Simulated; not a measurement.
Tl3+, configuration [Xe] 4f14 5d10. Calculated with a radial shooting solver on a logarithmic mesh with Libxc functionals: scalar-relativistic Kohn-Sham, HCTH/407, spin-polarised, spherical densities, point nucleus.

Radial electron density D(r) = 4 pi r^2 rho(r):

r (bohr),D(r) (e/bohr)
0.0006214,5.797
0.0007177,7.198
0.0008355,9.020
0.0009649,11.14
0.001123,13.87
0.001297,17.00
0.00151,20.97
0.001744,25.45
0.00203,31.02
0.002345,37.15
0.00273,44.56
0.003153,52.43
0.00367,61.54
0.004239,70.72
0.004934,80.65
0.005699,89.84
0.006634,98.69
0.007662,105.6
0.00892,110.7
0.0103,112.9
0.01199,112.3
0.01385,109.4
0.01612,105.0
0.01862,101.3
0.02168,100.1
0.02503,103.6
0.02914,112.8
0.03366,125.9
0.03918,140.5
0.04525,150.6
0.05268,152.8
0.06084,145.6
0.07083,132.4
0.0818,121.9
0.09523,120.5
0.11,129.2
0.128,140.6
0.1479,142.0
0.1721,127.0
0.1988,103.2
0.2314,83.72
0.2673,80.69
0.3111,89.51
0.3593,95.25
0.4183,87.42
0.4831,68.55
0.5624,47.12
0.6495,33.40
0.7562,26.87
0.8733,24.28
1.017,21.27
1.174,16.98
1.367,11.83
1.579,7.476
1.838,4.066
2.122,2.011
2.471,0.8338
2.853,0.3121
3.322,0.08866
3.836,0.02046
4.466,0.003134
5.158,0.0003757

D(r) has 4 maxima, at r = 0.0108, 0.0502, 0.140, 0.359 bohr, and minima at 0.0210, 0.0900, 0.255 bohr, inside which lie 1.88, 11.02, 30.00 electrons.

Timing: the run behind this needed 0.25 s on one thread (processor not recorded).
